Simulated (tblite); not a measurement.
Question: What does the GFN2-xTB structure of `C1CCCPCC1` look like in three dimensions?

Answer: 
```
atom  x, y, z in Å
C1    -0.724   -1.128   -0.653
C2     0.263   -1.420    0.484
C3     1.633   -0.762    0.328
C4     1.556    0.752    0.125
P5     0.170    1.525    1.104
C6    -1.177    1.350   -0.175
C7    -1.754   -0.057   -0.289
H8    -1.271   -2.043   -0.894
H9    -0.184   -0.829   -1.554
H10   -0.175   -1.078    1.427
H11    0.415   -2.499    0.571
H12    2.209   -0.974    1.232
H13    2.167   -1.211   -0.514
H14    2.491    1.216    0.448
H15    1.410    0.996   -0.931
H16    0.492    2.835    0.709
H17   -1.975    2.039    0.120
H18   -0.789    1.676   -1.145
H19   -2.536   -0.045   -1.055
H20   -2.227   -0.332    0.657
```

Orientation and origin are arbitrary. Atoms count from 1 in this order. P5 (phosphine phosphorus) is pyramidal (angles 97.9°, 94.0° and 93.5°, sum 285.3°, 0.88 Å off the plane of its three neighbours). The 7-membered ring C1–C2–C3–C4–P5–C6–C7 has internal angles of 97.9° to 114.8° (sum 780°, against 900° for a flat polygon); it is puckered, 0.40 Å rms from its mean plane, widest ring torsion 101°. Of the pairs four or more bonds apart, P5···H10 is among the closest relative to their van der Waals radii: 2.65 Å, 88 % of the sum of Bondi's values.

Bonds between heavy atoms (Å): C1–C2 1.534, C2–C3 1.528, C3–C4 1.529, C4–P5 1.864, P5–C6 1.865, C6–C7 1.525, C1–C7 1.530.

Structure optimised with GFN2-xTB, isolated species.

Point group: C1 (no symmetry element, even within 0.4 Å). Its GFN2-xTB frequencies are all real (lowest 146 cm⁻¹). One conformer, not necessarily the lowest (C7–C1–C2–C3 -101°, C1–C2–C3–C4 54°, C2–C3–C4–P5 36°, C3–C4–P5–C6 -89°). 2 starts were optimised and ended at 0.00 and 2.03 kcal/mol (GFN2-xTB); the lowest of these is shown.

On one thread, Arm Neoverse N1 (aarch64), no GPU (shared host), this took 0.62 s of wall time. This is the geometry optimisation.

All values are computed, not measured.
